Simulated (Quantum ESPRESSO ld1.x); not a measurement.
All-electron atom: the protactinium ion Pa71+ in [Ar] 3d2. All-electron calculation, scalar-relativistic Kohn-Sham, PBE, spin-unpolarised, spherical densities, point nucleus. Program: ld1.x of Quantum ESPRESSO 7.5.

Unscreened Slater integrals over Kohn-Sham orbitals (cm^-1). Empty in this configuration: 4p, 4s.

\begin{tabular}{lr}
integral & value \\ \hline
F0(4p,4p) & 702760 \\
F2(4p,4p) & 360210 \\
F0(4p,4s) & 712040 \\
G1(4p,4s) & 474070 \\
F0(4p,3d) & 883910 \\
F2(4p,3d) & 268890 \\
G1(4p,3d) & 85723 \\
G3(4p,3d) & 88453 \\
F0(4p,3p) & 866440 \\
F2(4p,3p) & 287600 \\
G0(4p,3p) & 79423 \\
G2(4p,3p) & 94810 \\
F0(4p,3s) & 866960 \\
G1(4p,3s) & 85220 \\
F0(4s,4s) & 722450 \\
F0(4s,3d) & 899550 \\
G2(4s,3d) & 89652 \\
F0(4s,3p) & 881330 \\
G1(4s,3p) & 94420 \\
F0(4s,3s) & 883060 \\
G0(4s,3s) & 72842 \\
F0(3d,3d) & 1535700 \\
F2(3d,3d) & 795740 \\
F4(3d,3d) & 515290 \\
F0(3d,3p) & 1426700 \\
F2(3d,3p) & 683570 \\
G1(3d,3p) & 723140 \\
G3(3d,3p) & 486630 \\
F0(3d,3s) & 1436200 \\
G2(3d,3s) & 588080 \\
F0(3p,3p) & 1365600 \\
F2(3p,3p) & 679300 \\
F0(3p,3s) & 1370500 \\
G1(3p,3s) & 892060 \\
F0(3s,3s) & 1378800 \\
\end{tabular}

Derived for the open shells (J is the average intra-shell exchange parameter used in DFT+U). 3d: Racah B = F2/49 - 5 F4/441 = 10400 cm^-1, C = 35 F4/441 = 40900 cm^-1, C/B = 3.93, F4/F2 = 0.648, J = (F2 + F4)/14 = 93640 cm^-1.

The run behind this took 0.62 s on one thread (processor not recorded).
